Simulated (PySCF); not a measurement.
A side-by-side comparison of computed properties.

First species: 4-hydroxybenzyl alcohol, C7H8O2.
SMILES: `OCc1ccc(O)cc1`

Second species: C₇H₈O₂.
Cartesian coordinates in Å at the GFN2-xTB level; atoms count from 1:
```xyz
17
C7H8O2 angstrom
C     -1.8934    0.8674    0.8923
O     -1.2993   -0.3951    1.1041
C     -1.1095   -1.1205   -0.0547
C     -0.0194   -2.1290   -0.0685
C      0.1309   -0.8865   -0.9243
C      1.0661    0.1038   -0.5405
C      1.8439    0.9493   -0.1631
C      2.7674    1.9453    0.2470
O      3.3259    2.7331   -0.4742
H     -2.8596    0.7675    0.3839
H     -2.0439    1.3034    1.8771
H     -1.2400    1.5150    0.2982
H     -2.0278   -1.3289   -0.6054
H     -0.1818   -3.0710   -0.5680
H      0.5945   -2.1817    0.8170
H      0.0015   -0.9957   -1.9949
H      2.9376    1.9355    1.3439
```

Levels: PBE0/def2-SVPD for dipole moment, HOMO energy, LUMO energy, HOMO–LUMO gap, static isotropic polarisability and electronic spatial extent ⟨r²⟩ about the centre of nuclear charge; TDDFT PBE0/def2-SVPD for lowest singlet excitation; TDA PBE0/def2-SVPD for lowest triplet excitation (Tamm–Dancoff); GFN2-xTB for rotational constant A and rotational constant C. Geometries: GFN2-xTB. Each species is one conformer at its optimised geometry, gas phase, non-relativistic unless stated; the electronic structure was computed with PySCF and density fitting.

Dipoles, sizes and rotational constants follow the conformer. The torsions of the flexible species, by atom-mapped SMILES:
- `[OH:1][CH2:2][c:3]1[cH:4][cH:5][c:6]([OH:7])[cH:8][cH:9]1`: O1–C2–C3–C4 27°, H–O1–C2–C3 178°, H–O7–C6–C5 0°
- `[CH3:1][O:2][C@@H:3]1[CH2:4][C@@H:5]1[C:6]#[C:7][CH:8]=[O:9]`: C1–O2–C3–C4 154°

(1) Which of the two has the higher S1 energy, and by how much?

(2) Which has the higher HOMO energy?

(3) Which has the higher LUMO energy?

(4) Which of the two has the higher dipole moment, and by how much?

(5) Which has the higher rotational constant C?

(6) Which of the two has the higher ⟨r²⟩, and by how much?

(7) Which of the two has the higher HOMO–LUMO gap, and by how much?

(8) Which of the two has the higher rotational constant A, and by how much?

Answers

(1) The first: 5.07 eV against 3.82 eV, a difference of 1.25 eV.

(2) The first: -6.36 eV against -7.45 eV, a difference of 1.09 eV.

(3) The first: -0.24 eV against -1.79 eV, a difference of 1.55 eV.

(4) The second: 4.57 D against 1.36 D, a difference of 3.21 D.

(5) The first: 0.812 GHz against 0.702 GHz, a difference of 0.110 GHz.

(6) The second: 1583 bohr² against 1359 bohr², a difference of 224 bohr².

(7) The first: 6.12 eV against 5.66 eV, a difference of 0.46 eV.

(8) The first: 4.766 GHz against 2.998 GHz, a difference of 1.768 GHz.

On the first: The vertical singlet–triplet gap S1 − T1 is 1.07 eV (TDDFT singlet less Tamm–Dancoff triplet; S1: HOMO→LUMO, weight 0.84; T1: HOMO→LUMO+1, weight 0.62).

On the second: In wavenumbers S1 is 30800 cm⁻¹ (1 eV = 8065.54 cm⁻¹). The polarisability is 13.95 Å³ as a volume (1 au = 0.148185 Å³), or 1.43 au for each of the 66 electrons.

Time and hardware: of two timed runs behind this (TDDFT PBE0/def2-SVPD; inputs of 17 atoms), the shorter took 47 s of wall time and the longer 1.8 min, on one thread of Arm Neoverse V1 (where recorded). Some hosts were shared with other jobs.
